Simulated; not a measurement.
CH3NO, SMILES `N[C]O` (lower singlet) (charge 0, multiplicity 1). This singlet lies 2.56 eV below the relaxed triplet at the level frozen-core CCSD(T)/cc-pVTZ.

Cartesian coordinates (Å):
```xyz
6

N     -0.8730    -0.0969     0.2962
C      0.3809    -0.2843     0.6603
O      1.1620     0.2920    -0.2652
H     -1.6042    -0.4641     0.8762
H     -1.1354     0.4043    -0.5483
H      2.0698     0.1490     0.0107
```
Charge 0, spin multiplicity 1.

Frozen-core energies in 6-31g from the program at a geometry from PBE0-D3(BJ)/def2-TZVP; the HF reference has <S^2> = 0.00 and the T1 diagnostic is 0.017.

```
level  energy (Ha)
-----  -----------
HF      -168.79932
MP2     -169.10251
CCSD    -169.12255
```

Problem. Estimate the energies of CCSD(T), CCSDT(Q) and CCSDTQ, and give each level's difference from CCSDTQ.

Solution. 
```csv
level,energy (Ha),difference from CCSDTQ (mHa)
MP2,-169.10251,29.48
CCSD,-169.12255,9.44
CCSD(T),-169.13047,1.52
CCSDT(Q),-169.13208,-0.10
CCSDTQ,-169.13199,0.00
```
